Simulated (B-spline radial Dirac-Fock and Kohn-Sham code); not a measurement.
**Es⁺: non-radiative channels of the 1s vacancy**

System: Es⁺, [Rn] 5f11 6d1 (not the ground configuration).

Level of theory: independent-particle rates on relativistic LDA orbitals of the hole state (multipoles up to L = 3, Coulomb Auger matrix elements, transition energies from Dirac-Fock); a radial atomic solver. Kinetic energies are configuration averages from the vacuum level; the two-hole energies are estimated from single-hole states. The rates lack the Breit term, which in heavy atoms raises K-L1L1 and K-L1L2.

```csv
transition,kinetic energy (eV),width (meV),share (%)
K-L1L1,84444.1,259,11.0
K-L1L2,85373.1,437,18.5
K-L2L2,86183.2,23.1,1.0
K-L1L3,90908.4,187,7.9
K-L2L3,91763.8,395,16.7
K-L3L3,97287.7,112,4.8
K-L1M1,104470.4,108,4.6
K-L1M2,104870.0,104,4.4
K-L2M1,105383.1,72.7,3.1
K-L1M3,106192.4,47.7,2.0
K-L2M3,107111.4,85.6,3.6
K-L1N1,109645.8,29.3,1.2
K-L1N2,109836.6,28.3,1.2
K-L1N3,110199.1,13.1,0.6
K-L2N1,110570.1,18.7,0.8
K-L3M1,110873.4,29.5,1.2
K-L2N3,111124.7,22.6,1.0
K-L3M2,111279.6,71.0,3.0
K-L3M3,112605.6,48.8,2.1
K-L3M4,113231.6,12.6,0.5
K-L3N2,116246.0,18.2,0.8
K-L3N3,116609.2,13.0,0.5
K-M1M2,124739.1,17.5,0.7
K-M2M3,126453.2,15.7,0.7
```

The listed channels hold 92 % of the non-radiative rate. Summed by principal shells, of 2.36 eV in all: KLL 59.8 %, KLM 26.1 %, KLN 7.0 %, KMM 2.7 %, KLO 1.8 %, KMN 1.5 %.

Values without a named source are computed, but for edge energies of neutral atoms, which are taken from tables.
